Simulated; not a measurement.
Spin states of GeH3(tBu), started from a rough parent molecule geometry. Each multiplicity (1, 3) was relaxed separately from this start (or a copy with other small noise):

```xyz
17

Ge     0.7362     1.7116     0.1971
C     -0.0648    -0.1296    -0.0252
C     -0.2585    -0.7736     1.3542
C      0.8908    -1.0057    -0.8571
C     -1.4098    -0.0063    -0.6730
H      1.9479     1.6735     1.0639
H      1.1204     2.2711    -1.1007
H     -0.2043     2.6520     0.8638
H     -0.6745    -1.7832     1.2531
H      0.6898    -0.8252     1.8612
H     -0.8657    -0.1760     1.9538
H      1.8231    -1.1112    -0.3884
H      1.0194    -0.5256    -1.8725
H      0.4708    -1.9992    -0.9949
H     -1.2916     0.3891    -1.7062
H     -2.0763     0.6012    -0.1120
H     -1.8529    -0.9630    -0.8171
```

Charge 0. Energies are electronic, without zero-point terms. Runs at multiplicity 5 are not shown (unconverged, doubtful or too high), so this orders the listed states alone. The multiplicity alone is fixed; the spatial state is the one that the search reached.

Results with PBE0/def2-TZVP (unrestricted):

| state | ΔE (kcal/mol) | <S²> | point group | bonding | Hessian |
|---|---|---|---|---|---|
| singlet | 0.0 | 0.00 | C3v | same bonds, tetrahedral | minimum |
| triplet | 66.1 | 2.01 | C3 | separated C4H9 + GeH3 (closest contact H···H 3.4 Å), C[C](C)C.[GeH3] | not proven a minimum (small imaginary modes left: 14i, 13i cm⁻¹) |

- singlet: distances Ge1–C2 1.982 Å, Ge1–H6 1.542 Å, Ge1–H7 1.542 Å, Ge1–H8 1.542 Å; angles at Ge1 109, 109, 109, 110, 110, 110°.
- triplet: distances Ge1–H6 1.540 Å, Ge1–H7 1.540 Å, Ge1–H8 1.540 Å; angles at Ge1 111, 111, 111°.

triplet: Which piece holds the spin is not read from the run.
triplet: Distances between the pieces and their soft modes are only loosely converged.
